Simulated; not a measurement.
Neutral berkelium, 97 electrons, occupied as [Rn] 5f9 7s1 6f1 (not the ground configuration). Method: scalar-relativistic Kohn-Sham, PBE, spin-polarised, spherical densities, finite nucleus; open shells are filled with parallel spins first (spin-orbit coupling, left out, can overturn this in heavy ions); Fermi nuclear charge, rms radius 5.82 fm (estimated from 0.836 A^(1/3) + 0.57 fm); computed with a radial shooting solver on a logarithmic mesh with Libxc functionals. Some entries of the table are withheld. Estimate them.

orbital  occ.  eigenvalue (eV)  r(max) (bohr)  <r> (bohr)
1s up       1        -132062.6       0.007360     0.01260
1s down     1        -132062.6       0.007360     0.01260
2s up       1        -25211.31        0.04444     0.05284
2s down     1        -25211.29        0.04444     0.05284
2p up       3        -20544.91        0.03857     0.04999
2p down     3        -20544.88        0.03857     0.04999
3s up       1        -6475.985         0.1262      0.1365
3s down     1        -6475.388         0.1262      0.1365
3p up       3        -5196.245         0.1303      0.1419
3p down     3        -5195.614         0.1303      0.1419
3d up       5        -4172.492         0.1068      0.1295
3d down     5        -4171.997         0.1068      0.1295
4s up       1        -1702.862         0.2803      0.2939
4s down     1        -1702.479         0.2803      0.2939
4p up       3        -1285.540         0.3021      0.3188
4p down     3        -1285.223         0.3021      0.3188
4d up       5        -895.9769         0.3047      0.3298
4d down     5        -895.6235         0.3047      0.3298
4f up       7        -494.6486         0.2619      0.3215
4f down     7        -494.0794         0.2620      0.3214
5s up       1        -389.9118         0.5746      0.6019
5s down     1        -388.0673         0.5740      0.6008
5p up       3        -257.8680         0.6413      0.6804
5p down     3        -255.4742         0.6403      0.6789
5d up       5        -127.1327         0.7182      0.7902
5d down     5        -124.2684         0.7164      0.7885
6s up       1         -60.0443          1.211       1.326
6s down     1         -57.3318          1.215       1.335
6p up       3         -29.2637          1.467       1.674
6p down     3         -27.1973          1.478       1.694
5f up       7          -9.3660         0.8977         (1)
7s up       1          -7.8232          3.132       3.594
7s down     0          -6.6599          3.180       3.629
5f down     2          -6.5394         0.8965         (2)
6d up       0              (3)          2.261       2.997
6d down     0              (4)          2.309       3.082
7p up       0          -3.6164          4.341         (5)
6f up       1          -0.4715          15.79       16.27

Answer. 
(1) 5f up <r> (bohr): 1.224
(2) 5f down <r> (bohr): 1.261
(3) 6d up eigenvalue (eV): -5.1933
(4) 6d down eigenvalue (eV): -3.9278
(5) 7p up <r> (bohr): 5.074

The calculation behind this needed 0.36 s of wall time on one thread (processor not recorded).
